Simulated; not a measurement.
The gradient vanishes at this geometry of Ga2H2O (point group C2v).

```xyz
5

O      0.9764    -0.1798    -0.0276
Ga     2.7606    -0.5050    -0.0768
Ga    -0.7879     0.1442     0.0220
H     -1.7315    -1.1124    -0.0690
H     -1.2175     1.6530     0.1514
```
Charge 0, spin multiplicity 1.

Q: A frequency calculation with PBE/def2-TZVP, restricted follows. What does it show?

A: Minimum. Harmonic wavenumbers (cm⁻¹): 50, 64, 290, 499, 593, 695, 867, 1913, 1920.
